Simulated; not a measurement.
**Cost against result**

The pair of C3H9N (SMILES CN(C)C, atoms 1–13) and C3H9Al (SMILES C[Al](C)C, atoms 14–26), both closed shells, in one local arrangement (a lower one may exist), relaxed at PBE0-D4/def2-TZVP:

| atom | x (Å) | y (Å) | z (Å) |
| --- | --- | --- | --- |
| C1 | -0.4064 | -1.4719 | -1.9104 |
| N2 | 0.2497 | -0.2363 | -2.2652 |
| C3 | 0.8711 | 0.3816 | -1.1326 |
| C4 | -0.6456 | 0.6702 | -2.9434 |
| H5 | -0.8090 | -1.9475 | -2.8071 |
| H6 | 0.3095 | -2.1566 | -1.4512 |
| H7 | -1.2399 | -1.3224 | -1.1994 |
| H8 | 1.5647 | -0.3099 | -0.6505 |
| H9 | 0.1126 | 0.7251 | -0.3840 |
| H10 | 1.4243 | 1.2754 | -1.4279 |
| H11 | -1.0462 | 0.1935 | -3.8404 |
| H12 | -0.1050 | 1.5689 | -3.2483 |
| H13 | -1.4976 | 0.9801 | -2.3105 |
| C14 | 1.5195 | 1.4517 | 2.2089 |
| Al15 | 0.1072 | 0.1424 | 1.8337 |
| C16 | -1.7720 | 0.7092 | 1.7848 |
| C17 | 0.5385 | -1.7722 | 1.8413 |
| H18 | 1.2715 | 2.4549 | 1.8503 |
| H19 | 2.4829 | 1.1663 | 1.7755 |
| H20 | 1.6788 | 1.5347 | 3.2909 |
| H21 | -1.8991 | 1.7214 | 1.3902 |
| H22 | -2.1867 | 0.7140 | 2.8006 |
| H23 | -2.3988 | 0.0348 | 1.1940 |
| H24 | 0.5116 | -2.1509 | 2.8705 |
| H25 | 1.5413 | -1.9865 | 1.4600 |
| H26 | -0.1771 | -2.3700 | 1.2701 |

Interaction energies are counterpoise-corrected; the time is that of the whole pair.

Computed with an electronic-structure code (basis: as named in each row); correlated methods freeze the cores. B3LYP uses VWN-RPA correlation. Extrapolation: Hartree–Fock as exp(−7.88 √X), correlation as X^−2.97.

Times are rough, for one single point on 11 threads of a shared host (AMD EPYC 7R13), with one NVIDIA H100 (or a share of it) where marked.

The estimate by CCSD(T) at an estimated basis limit (MP2 extrapolated from triple and quadruple zeta, plus CCSD(T) − MP2 in triple zeta) is -0.178 eV.

```
   method        basis   time (s)  interaction energy (eV)  method less estimate
       HF       STO-3G    under 1                    0.141                 0.319
   PBE-D4       STO-3G    under 1                   -0.126                 0.052
    SPW92     def2-SVP    under 1                   -0.283                -0.105
 B3LYP-D4        6-31G          1                   -0.137                 0.041
   PBE-D4     def2-SVP          1                   -0.211                -0.034
  PBE0-D4     def2-SVP          1                   -0.197                -0.020
   PBE-D4  def2-TZVPPD   2 (H100)                   -0.217                -0.040
  PBE0-D4  def2-TZVPPD   2 (H100)                   -0.207                -0.029
r2SCAN-D4  def2-TZVPPD   2 (H100)                   -0.221                -0.044
revPBE-D4  def2-TZVPPD   3 (H100)                   -0.210                -0.032
  BLYP-D4  def2-TZVPPD   3 (H100)                   -0.176                 0.002
 B3LYP-D4  def2-TZVPPD   3 (H100)                   -0.180                -0.003
  CCSD(T)     def2-SVP   3 (H100)                   -0.052                 0.126
 HSE06-D4  def2-TZVPPD   3 (H100)                   -0.202                -0.025
   B97M-V  def2-TZVPPD   3 (H100)                   -0.185                -0.007
  wB97X-V  def2-TZVPPD   3 (H100)                   -0.185                -0.007
  wB97M-V  def2-TZVPPD   4 (H100)                   -0.201                -0.023
  wB97M-V     def2-SVP          4                   -0.178                 0.000
   B2PLYP  def2-TZVPPD   4 (H100)                   -0.046                 0.132
      MP2  def2-QZVPPD   6 (H100)                   -0.167                 0.011
  CCSD(T)  def2-TZVPPD  44 (H100)                   -0.160                 0.018
```

The T1 diagnostic stays at or below 0.010.
